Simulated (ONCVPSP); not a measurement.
**How hard is this neptunium (Np) ONCV potential?**

```
Element                 : neptunium
Generator               : ONCVPSP 4.0.1
Type                    : optimised norm-conserving Vanderbilt (ONCV)
Functional              : PBE
Relativity              : scalar-relativistic
Frozen core             : [Xe] 4f14 5d10
Valence charge          : 15
Reference configuration : 5f4 6s2 6p6 6d1 7s2
Partial waves           : 6s+7s: rc 2.20 bohr, ncon 3, nbas 8, qcut 5.8 1/bohr, 3 projectors, debl 2.6 Ha; 6p: rc 2.45 bohr, ncon 4, nbas 8, qcut 5.9 1/bohr, 3 projectors, debl 1.9 Ha; 6d: rc 4.00 bohr, ncon 4, nbas 8, qcut 3.9 1/bohr, 1 projector; 5f: rc 1.25 bohr, ncon 4, nbas 7, qcut 8 1/bohr, 2 projectors, debl 0.6 Ha
Local potential         : polynomial inside 0.90 bohr (lpopt 5, dvloc0 -1 Ha)
Core correction         : Teter function fitted to the true core (icmod 2), fcfact 0.15
```

Q: For each optimised wave give the share of its norm inside rc, the residual kinetic energy above qcut (Ha) and the cutoffs (Ha) for errors of 10, 1, 0.1 and 0.01 mHa per electron.

A:

```tsv
wave	norm inside rc	residual KE	10 mHa	1 mHa	0.1 mHa	0.01 mHa
6s	0.941	8.0e-07	8.7	11.3	13.3	15.0
7s	0.063	5.9e-07	6.9	10.4	12.8	14.8
s projector 3	0.127	2.1e-05	10.3	13.3	15.7	18.5
6p	0.873	2.5e-07	6.2	10.6	13.0	15.0
p projector 2	0.127	2.2e-06	6.2	11.4	14.1	16.3
p projector 3	0.157	3.9e-05	10.1	14.0	16.6	22.3
6d	0.757	9.3e-08	3.3	4.6	5.5	6.4
5f	0.493	5.9e-02	67.2	122.2	140.3	211.5
f projector 2	0.044	6.4e-03	29.8	43.5	156.8	180.2
```

The occupied waves need 122 Ha and 140 Ha for 1 and 0.1 mHa. Note: ghosts flagged at negative energy: s at -536.6 eV, p at -187.8 eV, d at -132.9 eV; GHOST(+) flagged for s at 197.1 eV, f at 204.4 eV. A true bound ghost makes a file unfit for plane-wave use. 1 of 4 tests not solved or not reliable.

Run time: the ONCVPSP run behind this took 7.8 s (wall time) on one thread (processor not recorded).
